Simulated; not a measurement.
Polarisabilities and homonuclear dispersion coefficients (atomic units). Code: a radial shooting solver on a logarithmic mesh with Libxc functionals. Model: scalar-relativistic Kohn-Sham, exchange-only LDA, spin-unpolarised, spherical densities, finite nucleus; Fermi nuclear charge, rms radius of each element as measured or else 0.836 A^(1/3) + 0.57 fm. Response by self-consistent Sternheimer equations with the Hartree and adiabatic exchange-only LDA kernel, the relativistic mass of each level held fixed and spin-orbit coupling left out. For heavy and open-shell atoms this level of theory can miss by tens of per cent. "Uncoupled" leaves out the induced potential. Quadrupole and octupole values are given only where no p, d or f shell is open.

| species | configuration | alpha1 (bohr^3) | alpha1, uncoupled | alpha2 (bohr^5) | alpha3 (bohr^7) | C6 | C8 | recommended alpha1 |
|---|---|---|---|---|---|---|---|---|
| Sg3+ | [Rn] 5f14 6d3 | 11.29 | 18.09 | - | - | 76.24 | - | - |
| Ag3+ | [Kr] 4d8 | 4.288 | 6.433 | - | - | 19.60 | - | - |
| As | [Ar] 3d10 4s2 4p3 | 40.86 | 59.59 | - | - | 360.3 | - | 30 +/- 1 |
| Bk | [Rn] 5f9 7s2 | 135.4 | 269.6 | - | - | 2040 | - | 125 +/- 25 |
| Ga3+ | [Ar] 3d10 | 1.536 | 1.908 | 3.352 | 9.329 | 3.466 | 30.14 | - |
| N3+ | [He] 2s2 | 2.094 | 3.987 | 1.531 | 3.271 | 2.061 | 11.70 | - |
| C2+ | [He] 2s2 | 4.254 | 8.133 | 5.710 | 19.67 | 6.570 | 64.26 | - |

Recommended values: Schwerdtfeger and Nagle, table of static dipole polarisabilities (2023 update), measured or computed.

Beside tabulated values, note that spin-unpolarised runs miss the spin-polarisation part of the exchange energy of open shells.

Time and hardware: 7 timed runs behind this took 0.07 to 1 s of wall time each (median 0.39 s), on one thread (processor not recorded).
